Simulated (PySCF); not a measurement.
## Computed structure and properties of [Ac(H2O)]3+

System: [Ac(H2O)]3+ (singlet); start: template (C2v). Method: PySCF 2.14.0, RKS PBE0, Ac Stuttgart RSC 1997 with ECP60, O def2-SVP, H def2-SVP; non-relativistic Hamiltonian with scalar-relativistic core potentials where named; density fitting; no spin-orbit coupling.

Input of the relaxation:

```python
mol = gto.M(atom='''
Ac     0.00000     0.00000    -0.19669
O      0.00000     0.00000     2.41331
H      0.77000    -0.00000     3.00331
H     -0.77000     0.00000     3.00331''',
    basis={'Ac': 'Stuttgart RSC 1997', 'O': 'def2-SVP', 'H': 'def2-SVP'},
    ecp={'Ac': 'Stuttgart RSC 1997'},
    charge=3, spin=0)
mf = dft.RKS(mol, xc='PBE0')
mf.grids.atom_grid = (50, 194)  # f atoms: unpruned, at least (60, 302)
mf = mf.density_fit()  # fitting sets: Ac AutoAux, O def2-universal-JKFIT, H def2-universal-JKFIT
mf.conv_tol = 1e-08; mf.max_cycle = 55
mf.kernel(dm0)  # dm0: converged density of the start geometry
# quasi-Newton relaxation in Cartesian coordinates to a largest gradient under 0.00045 Eh/bohr, steps kept in the point group
```

Run from Python with OMP_NUM_THREADS=2; the lines above give its settings. Where DIIS fails, smearing, a level shift and second-order steps follow.
It took 27 s on 2 threads of AMD EPYC 7R43 64-Core Processor (Zen 3), with other jobs on the host, from the converged density of the start.

Course of the relaxation:

| step | energy above end (eV) | largest force component within the symmetry (eV/Å) |
| --- | --- | --- |
| 0 | 0.1783 | 2.461 |
| 1 | 0.0846 | 1.072 |
| 2 | 0.0099 | 0.713 |
| 3 | 0.0022 | 0.353 |
| 4 | 0.0000 | 0.016 |
| 5 | 0.0000 | 0.002 |

Relaxed geometry (C2v):

```xyz
4

Ac    0.0000    0.0000   -0.0587
O     0.0000    0.0000    2.3438
H     0.7728    0.0000    2.9691
H    -0.7728    0.0000    2.9691
```

| contact | Å |
| --- | --- |
| Ac1–O2 (H2O) | 2.402 |

On the finer grid (75, 302):

```
HOMO                                                          : -26.62 eV
LUMO                                                          : -18.16 eV
Dipole about the centre of mass                               : 3.49 D
Set of Mulliken populations of Ac1 outside the core potential : s 4.04, p 12.03, d 10.23, f 0.09
D3(BJ) dispersion energy (not in the energies)                : -0.062 eV
```

```csv
atom,Mulliken (e),Löwdin (e),spin (e)
Ac1,2.61,2.47,0.00
O2,-0.33,0.07,0.00
H3,0.36,0.23,0.00
H4,0.36,0.23,0.00
```

On the grid (50, 194), as all that follows. Harmonic modes: a minimum; lowest 407 cm⁻¹ (negative: unstable), highest 3520 cm⁻¹, zero-point energy 0.649 eV.

Taking off one H2O (charge 0, singlet; the rest: singlet) in vacuum, both parts rigid, costs 4.18 eV; the small basis without counterpoise inflates it. Parting with an electron moved from the ligand to the metal can be far cheaper, even downhill.

Rigid scan of H2O along the line from its metal:

```json
{"distance to O2 (Å)": "2.10", "energy (eV)": "0.706"}
{"distance to O2 (Å)": "2.20", "energy (eV)": "0.272"}
{"distance to O2 (Å)": "2.30", "energy (eV)": "0.059"}
{"distance to O2 (Å)": "2.40", "energy (eV)": "0.000"}
{"distance to O2 (Å)": "2.50", "energy (eV)": "0.044"}
{"distance to O2 (Å)": "2.60", "energy (eV)": "0.155"}
{"distance to O2 (Å)": "2.80", "energy (eV)": "0.484"}
```

One start shape was tried, so this needn't be the lowest isomer.
